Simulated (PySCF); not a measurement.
Cost against size for one kind of job: GIAO PBE0/pcSseg-1 NMR shielding, non-relativistic, gas phase in PySCF 2.14.0, density-fitted response routines; work: shieldings, ring-centre shieldings, charges and field gradients. Hardware: one thread of an Arm Neoverse N1, no GPU, shared host. The host was shared with other jobs, so the times are rough. Peak memory is the resident size of the whole Python process, interpreter and libraries included.

| species (SMILES) | atoms | electrons | basis functions | SCF cycles | wall time | peak memory |
| --- | --- | --- | --- | --- | --- | --- |
| N[C@H]1CN[SiH2]C1 | 16 | 56 | 159 | 12 | 33 s | 0.73 GiB |
| O=Cc1cccpc1F | 13 | 72 | 180 | 16 | ? | ? |
| CC#[N+][BH2-]C1=CC(=O)C1 | 17 | 64 | 193 | 16 | ? | ? |
| C=C1C[C@@](C#N)(C(F)F)[SiH2]1 | 17 | 82 | 212 | 15 | 77 s | 0.94 GiB |
| CC1(B(F)F)COCOC1 | 19 | 78 | 215 | 13 | 77 s | 1.0 GiB |
| ClB(Cl)C[C@@]12[C@H]3C[C@@H]1[C@@H]2C3 | 19 | 90 | 229 | 13 | 99 s | 0.96 GiB |
| C=C[C@@H]1C(=C)C[C@H]1B(Cl)Cl | 19 | 90 | 229 | 14 | 97 s | 1.1 GiB |
| [BH3-][N@+]1(C)CC(=C)C[C@@H]1C#C | 24 | 74 | 240 | 14 | 1.8 min | 1.1 GiB |
| C=CCC#C[C@@H]1CC[B@@H-]1[NH3+] | 24 | 74 | 240 | 14 | 90 s | 1.1 GiB |
| C=CC[C@H]1[SiH2][SiH2]N1[BH2-][NH3+] | 24 | 86 | 242 | 14 | 1.7 min | 1.1 GiB |

Task: Estimate the withheld figures.

Result: `O=Cc1cccpc1F`: 44 s, 0.81 GiB; `CC#[N+][BH2-]C1=CC(=O)C1`: 53 s, 0.84 GiB.
